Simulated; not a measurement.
Species: CH2Si, SMILES `C=[Si]` (charge 0, multiplicity 3).

Task: Give a relaxed geometry from B3LYP-D3(BJ)/def2-TZVP.

Result: Several could match; the one computed here: the end point of this relaxation (other conformers can exist; outside a Z-matrix the atoms follow the SMILES, hydrogens last).
Bond lengths (Å): C1–Si2 1.871, C1–H3 1.090, C1–H4 1.090. Bond angles (°): Si2–C1–H3 123.9, Si2–C1–H4 123.9, H3–C1–H4 112.2.
